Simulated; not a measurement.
The numbers below are computed, except where a source is named.
Spin polarisation of the 5f10 shell in Es3+. Start: [Rn] 5f(up 5, down 5); electrons of 5f are moved from spin down to spin up, other shells keep equal spins. Code: a radial shooting solver on a logarithmic mesh with Libxc functionals. Model: scalar-relativistic Kohn-Sham, PBEsol, spin-polarised, spherical densities, finite nucleus; Fermi nuclear charge, rms radius of each element as measured or else 0.836 A^(1/3) + 0.57 fm.

moment (Bohr magnetons)  E - E(0) (eV)  e(5f up) (eV)  e(5f down) (eV)  6p down minus up (eV)  6s down minus up (eV)
0                                0.000        -33.915          -33.915                 0.000                  0.000
1                               -0.147        -34.201          -33.611                  0.374                  0.528
2                               -0.589        -34.470          -33.291                  0.750                  1.057
3                               -1.327        -34.723          -32.953                  1.126                  1.588
4                               -2.360        -34.959          -32.596                  1.504                  2.121

At moment 4 the spin-polarisation energy is -2.360 eV and the 5f exchange splitting 2.363 eV, that is 0.591 eV per Bohr magneton; E = -I m^2/4 would give I = 0.590 eV.

Run times: 5 timed runs behind this needed 0.44 to 0.45 s of wall time each (median 0.44 s), on one thread (processor not recorded).
